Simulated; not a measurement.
C3H11GaO2, singlet, geometry from GFN2-xTB (such geometries of metal compounds can be far from the true shape); CAM-B3LYP/def2-SVP.

The program was given this input:
Input:
```yaml
crystal:
  periodic: [false, false, false]
  atoms:
    - {symbol: Ga, position_ang: [0.24751160, 0.08380359, 0.54435985]}
    - {symbol: C, position_ang: [1.50931410, 1.61795550, 0.07102211]}
    - {symbol: H, position_ang: [2.22260434, 1.32607456, -0.69972981]}
    - {symbol: H, position_ang: [2.08358503, 1.95267296, 0.93635855]}
    - {symbol: H, position_ang: [0.93794740, 2.47164151, -0.29848253]}
    - {symbol: C, position_ang: [0.75374233, -1.85266761, 0.94886690]}
    - {symbol: H, position_ang: [1.23364811, -1.95140454, 1.92383946]}
    - {symbol: H, position_ang: [1.44416980, -2.24956580, 0.20467760]}
    - {symbol: H, position_ang: [-0.13996180, -2.47959771, 0.95386306]}
    - {symbol: O, position_ang: [-1.36529130, 0.58418309, 1.13448729]}
    - {symbol: H, position_ang: [-1.62973599, 0.86195516, 2.00506857]}
    - {symbol: C, position_ang: [-0.92293110, -0.48417541, -2.70860074]}
    - {symbol: O, position_ang: [-0.80990464, -0.16157803, -1.33590534]}
    - {symbol: H, position_ang: [-1.62084508, -1.31200602, -2.85872555]}
    - {symbol: H, position_ang: [0.06650753, -0.78531982, -3.04757507]}
    - {symbol: H, position_ang: [-1.25187038, 0.38283249, -3.28741087]}
    - {symbol: H, position_ang: [-1.65809288, 0.11729057, -0.96342408]}
basis:
  gaussian:
    orbitals: def2-SVP
hamiltonian:
  xc: cam_b3lyp
```

It wrote (shortened):

```
Functional definition: CAM-B3LYP
1780 factors; their error is unknown
451 factors; integrals over basis functions are off by at most 7.2e-6 eV
mean field evaluation 1: about -59738.9226 eV, gradient 7.9e1 eV
mean field evaluation 2: about -59736.8080 eV, gradient 8.8e1 eV
mean field evaluation 4: about -59751.0384 eV, gradient 2.2e0 eV
mean field evaluation 8: about -59751.0445 eV, gradient 3.6e-2 eV
mean field evaluation 16: about -59751.1574 eV, gradient 2.5e-5 eV
mean field -59751.15737859 eV, -2195.8145328739 hartree, gradient 2.5e-5 eV, S^2 0.000000; 0 other end points of the search recorded, 0 dependent functions left out
reference -59751.15752334 eV, -2195.8145381937 hartree; 38, 38 occupied and 119, 119 virtual orbitals, 1780 factors
Total energy: -59751.15752334 eV, -2195.8145381937 hartree
```
